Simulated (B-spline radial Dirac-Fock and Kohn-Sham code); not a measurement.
# Po⁶⁶⁺: scattering cross sections and density moments

System: polonium as Po⁶⁶⁺, configuration 1s2 2s2 2p6 3s2 3p6.

These are calculated numbers from a radial atomic solver; the model is configuration-average Dirac-Fock orbitals.

```
Sum of ⟨r⟩                          : 1.768 bohr
Sum of ⟨r²⟩                         : 0.2651 bohr²
Sum of ⟨1/r⟩                        : 474.30 per bohr
Langevin diamagnetic susceptibility : -0.210 × 10⁻⁶ cm³/mol
Lamb shielding (α²/3)Σ⟨1/r⟩         : 8419 ppm
```

Coherent scattering is the Thomson cross section weighted by f₀², without anomalous dispersion; incoherent scattering is Klein-Nishina weighted by S. The Lamb formula is the non-relativistic shielding expression. Electron correlation is left out. A dash stands where the photon energy is too low for the approximation behind that column; near and below the binding energies the other columns are rough too.

| hν (keV) | coherent (b) | incoherent (b) | incoherent per electron (b) |
| --- | --- | --- | --- |
| 1 | 215.4 | – | – |
| 5 | 211.8 | – | – |
| 8.0478 | 206.1 | – | – |
| 10 | 201.2 | – | – |
| 17.4793 | 176.8 | – | – |
| 20 | 167.4 | – | – |
| 30 | 130.8 | – | – |
| 200 | 11.87 | 5.666 | 0.315 |
